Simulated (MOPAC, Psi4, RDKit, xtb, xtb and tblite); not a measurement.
Two geometries of SMILES CC(=O)[SiH2]C[SiH3], relaxed at GFN2-xTB with one dihedral held; other torsions can differ between them too.

Structure A

```
16

C     -2.7593    -0.7678    -0.0197
C     -1.3765    -0.8236    -0.6168
O     -0.9092    -1.8541    -1.0466
Si    -0.3376     0.7990    -0.6303
C     -1.4425     2.2694    -1.1104
Si    -2.1702     2.2264    -2.8703
H     -3.2095    -1.7575     0.0216
H     -2.7012    -0.3430     0.9804
H     -3.3773    -0.1104    -0.6283
H      0.7754     0.6158    -1.5588
H      0.1604     0.9742     0.7437
H     -0.8537     3.1804    -1.0042
H     -2.2576     2.3589    -0.3911
H     -2.9602     1.0054    -3.0525
H     -3.0477     3.3872    -3.0526
H     -1.0882     2.2730    -3.8527
```

Structure B

```
16

C     -1.9416    -1.0097    -1.0486
C     -1.4416     0.3598    -1.4250
O     -2.0999     1.1204    -2.0991
Si     0.2938     0.8899    -0.7818
C      0.0282     1.9877     0.7459
Si    -0.9824     1.2336     2.1714
H     -2.9635    -1.1654    -1.3886
H     -1.8814    -1.1303     0.0310
H     -1.2875    -1.7509    -1.5044
H      1.0415    -0.3250    -0.4320
H      0.9654     1.6214    -1.8579
H      1.0061     2.2866     1.1244
H     -0.4663     2.9064     0.4273
H     -2.3637     1.0114     1.7390
H     -0.9734     2.1512     3.3138
H     -0.3875    -0.0446     2.5745
```

Task: Which is lower in energy at the level PBE0-D3(BJ)/def2-TZVP // GFN2-xTB (Psi4), and by how much?

Result: B is lower, by 1.39 kJ/mol (dihedral O3–C2–Si4–C5: 140° in A, 80° in B).

E(B) − E(A) in kJ/mol at the other levels, on the same two geometries: GFN2-xTB (xtb and tblite) -1.30; MMFF94 // GFN2-xTB (RDKit) -2.38; PBE0/def2-TZVP // GFN2-xTB (Psi4) -1.31; PBE/def2-TZVP // GFN2-xTB (Psi4) -1.54; PBE-D3(BJ)/def2-TZVP // GFN2-xTB (Psi4) -1.59; UFF // GFN2-xTB (RDKit) -1.63; AM1, restricted, heats of formation // GFN2-xTB (MOPAC) 0.44; PM7, restricted, heats of formation // GFN2-xTB (MOPAC) 1.47; GFN1-xTB // GFN2-xTB (xtb) -4.17.
